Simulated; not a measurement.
The numbers below are computed, except where a source is named.
The americium ion Am51+, 44 electrons, occupied as [Kr] 4d8.

Code: a radial shooting solver on a logarithmic mesh with Libxc functionals. Model: scalar-relativistic Kohn-Sham, LB94 model potential, spin-polarised, spherical densities, finite nucleus; open shells are filled with parallel spins first (spin-orbit coupling, left out, can overturn this in heavy ions); Fermi nuclear charge, rms radius 5.9048 fm.

Energy parts (eV):
kinetic: 935203.46
electron-nucleus: -1861666.41
Hartree: 160779.40
(The LB94 potential has no energy functional, so no total or exchange-correlation energy is given.)

Orbitals (lengths in bohr, moments of r in powers of bohr; <r^-3> diverges for s and p1/2; r(90%) holds 90 % of the orbital's charge):
orbital,occ.,eigenvalue (eV),<r^-3>,r(90%)
1s down,1,-128354.9,-,0.0241
1s up,1,-128354.8,-,0.0241
2s up,1,-26409.37,-,0.0853
2s down,1,-26408.50,-,0.0853
2p up,3,-22165.62,54830,0.0839
2p down,3,-22164.92,54840,0.0838
3s up,1,-8619.214,-,0.205
3s down,1,-8618.271,-,0.205
3p up,3,-7443.066,13750,0.215
3p down,3,-7442.270,13740,0.215
3d up,5,-6486.928,1483,0.202
3d down,5,-6485.117,1482,0.202
4s up,1,-3849.597,-,0.405
4s down,1,-3845.545,-,0.405
4p up,3,-3430.205,4430,0.431
4p down,3,-3425.843,4437,0.431
4d up,5,-3054.130,470.1,0.439
4d down,3,-3050.052,471.4,0.439
5s up,0,-2180.123,-,0.686
5s down,0,-2177.557,-,0.686
5p up,0,-1992.857,1928,0.728
5p down,0,-1990.471,1927,0.728

The highest occupied level is 4d down at -3050.1 eV. The electron density at the nucleus is 8.76e+06 e/bohr^3 (large components only). Summed over all electrons, <r^2> = 2.047 bohr^2, which gives a Langevin (diamagnetic) susceptibility term of -1.62 x 10^-6 cm^3/mol. Spin moment in Bohr magnetons: 2. The spin density at the nucleus is -46.5 e/bohr^3 (1s 7.4, 2s -80.2, 3s 114.5, 4s -88.2).

Timing: the run behind this took 0.25 s of wall time on one thread (processor not recorded).
